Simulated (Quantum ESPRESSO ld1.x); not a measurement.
Task: This ld1.x (Quantum ESPRESSO 7.5) run is given with its output. Can the result be used, and if not, why?

```
 &input
    zed=23.0,
    iswitch=1,
    rel=1,
    dft='SLA-VWN',
    config='[Ar] 3d2 4s2 4p2',
    verbosity='high',
    prefix='ld1',
    max_out_wfc=37,
    file_charge='ld1.rho',
 /
```

```
     Program LD1 v.7.5 starts

     Message from routine scf:
     warning: convergence not achieved
     --------------------------- All-electron run ----------------------------

     scalar relativistic calculation

     atomic number is 23.00
     dft =SLA-VWN   lsd =0 sic =0 latt =0  beta=0.20 tr2=1.0E-14
     Exchange-correlation= SLA-VWN
                           (   1   2   0   0   0   0   0)
     mesh =1969 r(mesh) = 100.33412 a.u. xmin = -8.00 dx = 0.00800
     1 Ry =  13.60569312 eV, c = 137.03599908

     n l     nl                  e(Ry)          e(Ha)          e(eV)
     1 0     1S 1( 2.00)    -393.556084320    -196.778042160  -5354.6033099
     2 0     2S 1( 2.00)     -44.495932639     -22.247966319   -605.3980047
     2 1     2P 1( 6.00)     -37.268208198     -18.634104099   -507.0598040
     3 0     3S 1( 2.00)      -5.370853096      -2.685426548    -73.0741790
     3 1     3P 1( 6.00)      -3.452773466      -1.726386733    -46.9773762
     3 2     3D 1( 2.00)      -0.550727792      -0.275363896     -7.4930333
     4 0     4S 1( 2.00)      -0.259079720      -0.129539860     -3.5249592
     4 1     4P 1( 2.00)       0.012334324       0.006167162      0.1678170

     final scf error:  3.1E-02 reached in 201 iterations

     Etot =   -1898.077788 Ry,    -949.038894 Ha,  -25824.663908 eV

     Ekin =    1906.355574 Ry,     953.177787 Ha,   25937.288923 eV
     Encl =   -4511.512547 Ry,   -2255.756274 Ha,  -61382.255240 eV
     Eh   =     793.122775 Ry,     396.561388 Ha,   10790.985088 eV
     Exc  =     -86.043590 Ry,     -43.021795 Ha,   -1170.682679 eV
```

Result: No. The cycle did not converge: in the last iteration no bound solution was found for 4p (the eigenvalue is printed as zero or positive). The species is V- with 24 electrons. In a local or semilocal functional the extra electron of a negative ion sees its own charge, the potential lacks the -1/r tail, and the highest level tends to rise to zero. The printed total energy is meaningless.

The calculation behind this lasted 3.5 s of wall time on one thread (processor not recorded).
